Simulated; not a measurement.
Start from `F[SiH]([SeH])O[SiH3]` and change one atom or group to get `F[SiH](F)O[SiH3]`.

PBE0-D4/def2-TZVP geometries, multiplicity 1. Each molecule was computed in one conformer, which needn't be the lowest.

Scalar relativity is left out up to krypton. Spin–orbit coupling is left out; it splits and shifts lone-pair levels of the heavy atoms by tenths of an eV.

```
                                                                                  property  `F[SiH]([SeH])O[SiH3]`
                                                   HOMO–LUMO gap (ωB97M-V/def2-TZVPP) / eV                   11.27
                                                       LUMO energy (B3LYP/def2-TZVPP) / eV                   -0.47
                                          size of the dipole moment (B3LYP/def2-TZVPP) / D                    1.30
                                            zero-point energy (PBE0-D4/def2-TZVP) / kJ/mol                   132.8
                                        size of the dipole moment (ωB97M-V/def2-TZVPP) / D                    1.27
ideal-gas entropy at 298 K and 1 bar (rigid rotor, harmonic PBE0-D4/def2-TZVP) / J/(mol·K)                     405
```

Problem. What does the change do to each property? (An estimate is asked.)

Solution. The program gave:
| property | `F[SiH](F)O[SiH3]` | shift |
| --- | --- | --- |
| HOMO–LUMO gap (ωB97M-V/def2-TZVPP) / eV | 13.41 | 2.14 |
| LUMO energy (B3LYP/def2-TZVPP) / eV | -0.29 | 0.18 |
| size of the dipole moment (B3LYP/def2-TZVPP) / D | 1.48 | 0.18 |
| zero-point energy (PBE0-D4/def2-TZVP) / kJ/mol | 119.1 | -13.7 |
| size of the dipole moment (ωB97M-V/def2-TZVPP) / D | 1.45 | 0.18 |
| ideal-gas entropy at 298 K and 1 bar (rigid rotor, harmonic PBE0-D4/def2-TZVP) / J/(mol·K) | 376 | -29 |

With PBE0 the HOMO falls by 1.98 eV and the LUMO rises by 0.14 eV, so the gap widens by about 2.12 eV. PBE moves the HOMO by -1.70 eV and ωB97M-V by -2.09 eV. The zero-point energy changes by -13.7 kJ/mol with -3 modes. Dipoles are sizes alone; their direction can turn. Modes under 60 cm⁻¹, often nearly free rotors, make the harmonic entropy too high.

B3LYP here is the variant with VWN-RPA as its local correlation; programs differ in this.

Wall times of runs on species here (9 to 10 atoms): PBE0-D4/def2-TZVPP single point (2 runs), 2.6 to 2.9 s each; B97M-V/def2-TZVPP single point (2 runs), 5 to 6.5 s each; wB97M-V/def2-TZVPP single point (2 runs), 8.5 to 9.5 s each; PBE0-D4/def2-TZVP relaxation (2 runs), 30 s to 2.9 min each; PBE0-D4/def2-TZVP vibrational analysis (2 runs), 2.1 to 2.3 min each. They ran on 4 threads of Intel Xeon Platinum 8375C (where recorded). Some hosts were shared, and the program was a development build.
